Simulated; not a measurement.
An input meant for Nb(NMe)(NMe2)3 (C₇H₂₁N₄Nb) (charge 0, singlet).

```yaml
crystal:
  periodic: [false, false, false]
  atoms:
    - {symbol: Nb, position_ang: [-0.037087, -0.057602, 0.129132]}
    - {symbol: N, position_ang: [0.028825, -0.075243, 2.083089]}
    - {symbol: C, position_ang: [-0.058363, -0.090846, 3.410728]}
    - {symbol: H, position_ang: [-0.600680, 0.781540, 3.850176]}
    - {symbol: H, position_ang: [-0.446383, -0.945290, 3.916021]}
    - {symbol: H, position_ang: [0.989378, -0.034904, 3.794968]}
    - {symbol: N, position_ang: [1.885111, 0.232084, -0.427751]}
    - {symbol: C, position_ang: [3.162005, 0.483388, 0.553489]}
    - {symbol: C, position_ang: [2.142599, -0.187972, -1.926111]}
    - {symbol: H, position_ang: [3.735821, -0.351210, 0.440040]}
    - {symbol: H, position_ang: [2.833304, 0.501397, 1.571258]}
    - {symbol: H, position_ang: [3.670222, 1.289888, -0.034311]}
    - {symbol: H, position_ang: [1.461032, -0.387963, -2.280837]}
    - {symbol: H, position_ang: [2.707946, 0.449886, -2.115354]}
    - {symbol: H, position_ang: [2.838435, -1.211890, -1.657267]}
    - {symbol: N, position_ang: [-1.070230, 1.572851, -0.341508]}
    - {symbol: C, position_ang: [-1.908134, 2.442882, 0.270586]}
    - {symbol: C, position_ang: [-0.882969, 2.076767, -1.772842]}
    - {symbol: H, position_ang: [-1.511042, 3.293419, 0.425827]}
    - {symbol: H, position_ang: [-1.806719, 2.276125, 1.649952]}
    - {symbol: H, position_ang: [-2.870187, 2.609168, 0.107939]}
    - {symbol: H, position_ang: [-0.036337, 1.388252, -2.347838]}
    - {symbol: H, position_ang: [-1.856288, 2.141716, -2.240150]}
    - {symbol: H, position_ang: [-0.562497, 3.245290, -1.596147]}
    - {symbol: N, position_ang: [-0.897495, -1.702369, -0.302722]}
    - {symbol: C, position_ang: [-1.393591, -2.981296, 0.501604]}
    - {symbol: C, position_ang: [-1.372617, -1.701051, -1.603765]}
    - {symbol: H, position_ang: [-2.397829, -3.171640, 0.550814]}
    - {symbol: H, position_ang: [-0.883638, -2.679031, 1.481680]}
    - {symbol: H, position_ang: [-0.745954, -3.846662, 0.156789]}
    - {symbol: H, position_ang: [-0.912974, -1.174884, -2.232532]}
    - {symbol: H, position_ang: [-0.928736, -2.751265, -2.284738]}
    - {symbol: H, position_ang: [-2.561308, -1.736851, -1.687597]}
basis:
  gaussian: {orbitals: def2-SVPD, fitting: {mean_field: def2-universal-jkfit}, nuclear_model: gaussian}
hamiltonian: {xc: {name: SVWN5}}
scf: {lower_state_search: off}
relax: {f_tol: 0.0001, max_steps: 3}
```

```sh
$ dft run in.yaml --threads 2 --pin off --events-out ev --progress --plain --max-ram 22528MiB --backend cuda --devices 0, --max-vram 18GiB
```

Q: Predict how the program answers.

A: The SCF steps converged, but the relaxation ran out of steps. The relaxation is allowed too few steps for its threshold.
```
Functional definition: SVWN5
1466 factors; integrals over basis functions are off by at most 3.3e-1 eV
mean field evaluation 1: about -14922.8411 eV, gradient 1.4e2 eV
mean field evaluation 2: about -14622.4457 eV, gradient 3.5e2 eV
mean field evaluation 4: about -14936.6123 eV, gradient 1.2e2 eV
mean field evaluation 8: about -14970.8817 eV, gradient 1.7e1 eV
mean field evaluation 16: about -14971.5201 eV, gradient 1.4e-2 eV
mean field -14971.52012449 eV, -550.1932165143 hartree, gradient 5.8e-6 eV, S^2 0.000000; 0 other end points of the search recorded, 0 dependent functions left out
reference -14971.52020061 eV, -550.1932193116 hartree; 52, 52 occupied and 370, 370 virtual orbitals, 1466 factors
relax step   1: F+E_penalty+E_count = -14971.52012449 eV  Δ(F+E_penalty+E_count) = +0.000e0 eV  max|allowed force component| = 2.265e1 eV/Å  Δτ_max = 0.0000 Å  (24 SCF iters, accepted)
1466 factors; integrals over basis functions are off by at most 2.8e-1 eV
mean field evaluation 32: about -14982.0921 eV, gradient 1.8e-3 eV
mean field -14982.09206798 eV, -550.5817282715 hartree, gradient 3.7e-6 eV, S^2 0.000000; 0 other end points of the search recorded, 0 dependent functions left out
reference -14982.09214242 eV, -550.5817310071 hartree; 52, 52 occupied and 370, 370 virtual orbitals, 1466 factors
relax step   2: F+E_penalty+E_count = -14982.09206798 eV  Δ(F+E_penalty+E_count) = -1.057e1 eV  max|allowed force component| = 4.874e0 eV/Å  Δτ_max = 0.1964 Å  (27 SCF iters, accepted)
1466 factors; integrals over basis functions are off by at most 2.5e-1 eV
mean field -14983.46814118 eV, -550.6322980288 hartree, gradient 2.6e-6 eV, S^2 0.000000; 0 other end points of the search recorded, 0 dependent functions left out
reference -14983.46821613 eV, -550.6323007832 hartree; 52, 52 occupied and 370, 370 virtual orbitals, 1466 factors
relax step   3: F+E_penalty+E_count = -14983.46814118 eV  Δ(F+E_penalty+E_count) = -1.376e0 eV  max|allowed force component| = 1.645e0 eV/Å  Δτ_max = 0.1946 Å  (27 SCF iters, accepted)
Error: geometry relaxation did not converge after 3 steps: max|allowed force component| = 1.65e0 eV/Å (threshold 1.0e-4). Raise `relax.max_steps` over both its present limit and 3, loosen `relax.f_tol`, or start from a geometry closer to equilibrium. Where this run's directory can be resumed (`checkpoint.write`), a resume goes on for up to `relax.max_steps` more
```

Run time: the run behind this (33 atoms in its input) lasted 9 s of wall time on one NVIDIA H100 GPU, with 2 threads of AMD EPYC 7R13. The host and GPU were shared with other jobs. The program was a development build.
